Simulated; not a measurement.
Starting geometry of a relaxation: [Ge(OH)4]+ (intended: bonds 4 Ge–O, 4 H–O), all coordinates scaled by 0.88.

```xyz
9

O      0.3876     1.2202    -0.7964
Ge     0.0066    -0.0110     0.0042
O     -0.9949     0.2562     1.1115
O     -0.6376    -0.9959    -0.9499
O      1.2745    -0.5198     0.6560
H     -0.1402     1.4321    -1.4148
H     -0.6768     0.6100     1.8040
H     -1.1902    -1.5261    -0.6046
H      1.9710    -0.4658     0.1898
```
Charge +1, spin multiplicity 2.

Level of theory: PBE0/def2-TZVP, unrestricted as run.

After 21 energy evaluations the energy has fallen by 199.4 kcal/mol and the intended bonds are there. The end point (C2): minimum.

Final geometry:
```xyz
9

O      0.4692     1.4205    -1.0031
Ge    -0.0707     0.1769     0.0350
O     -1.1591     0.3059     1.3443
O     -0.4288    -1.3350    -0.8988
O      1.3230    -0.9028     0.4564
H     -0.0785     2.2073    -1.1140
H     -1.2669     1.1603     1.7798
H     -0.8112    -2.0672    -0.3794
H      2.0232    -0.9659    -0.2203
```

At the end point <S²> = 0.76. Bonds are judged by distance (1.2 times the sum of covalent radii, 1.32 for bridging hydrogen, 1.5 where pieces are held stiffly; atoms across a flat four-ring of two O, N, S or halogen bridges, and doubly bridged s-block atoms, are not joined).
